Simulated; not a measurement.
Reactions of `[SiH3][SiH]1[AlH][S]1`.

Calculated with an electronic-structure code (gas phase, PBE0-D4/def2-TZVP geometries, no zero-point term in ΔE). CCSD(T)/CBS is the MP2 limit (def2-TZVPP, def2-QZVPP) plus CCSD(T) − MP2 in def2-TZVPP, frozen cores. This one scheme is used for every species, atoms too. Functionals use def2-TZVPP. No spin–orbit coupling; open shells (•) take unrestricted orbitals. Spin–orbit coupling would lower the free atoms: a little for Al, S, Si. Elements past krypton have def2 core potentials. For As, I outer-core shells are correlated without core-valence functions, so the limit isn't a true one: a few kJ/mol of doubt a bond, and 10 to 20 or more in all where bonds break to atoms. Scalar relativity is left out up to krypton. Each species was taken in one conformer, which may not be the lowest.

```tsv
reaction	MP2/CBS(def2) (kJ/mol)	PBE0-D4 (kJ/mol)
`[SiH3][SiH]1[AlH][S]1` + `C=C(N)N` → `NC(N)=C[SiH3]` + `[AlH]1[SiH2][S]1`	-7	3
`[SiH3][SiH]1[AlH][S]1` + H₂ → `[AlH]1[SiH2][S]1` + SiH₄	-4	0
`[SiH3][SiH]1[AlH][S]1` → Al• + 5 H• + S• + 2 Si•	2559	2534
`[SiH3][SiH]1[AlH][S]1` → `[AlH]1[SiH2][S]1` + `[SiH2]`	266	269
`[SiH3][SiH]1[AlH][S]1` + `OB(S)S` → `[SiH3]OB(S)S` + `[AlH]1[SiH2][S]1`	-81	-58
`[SiH3][SiH]1[AlH][S]1` + `CO[AsH2]` → `CO[AsH][SiH3]` + `[AlH]1[SiH2][S]1`	-6	1
`[SiH3][SiH]1[AlH][S]1` + `CI` → `[SiH3]CI` + `[AlH]1[SiH2][S]1`	10	26
`[SiH3][SiH]1[AlH][S]1` + `N=CCl` → `[SiH3]/N=C/Cl` + `[AlH]1[SiH2][S]1`	-40	-21
`[SiH3][SiH]1[AlH][S]1` + `OB(S)Cl` → `[SiH3]OB(S)Cl` + `[AlH]1[SiH2][S]1`	-76	-53
`[SiH3][SiH]1[AlH][S]1` + HCl → `Cl[SiH]1[AlH][S]1` + SiH₄	-95	-77
```

Task: Give the CCSD(T)/CBS values in the same order. (Estimate.)

Result: Computed: -1, -7, 2558, 249, -76, -3, 14, -32, -71, -86 kJ/mol.

Largest T1 diagnostic: 0.018, for Al•.

Wall-clock times of runs on species here (2 to 13 atoms): PBE0-D4/def2-TZVPP single point (19 runs), 0.05 to 8 s each; PBE0-D4/def2-TZVP vibrational analysis (16 runs), 0.15 s to 13 min each. They ran on 2 to 4 threads of various AMD EPYC, Arm Neoverse and Intel Xeon processors (where recorded). Some hosts were shared, so the times are rough. The program was a development build.
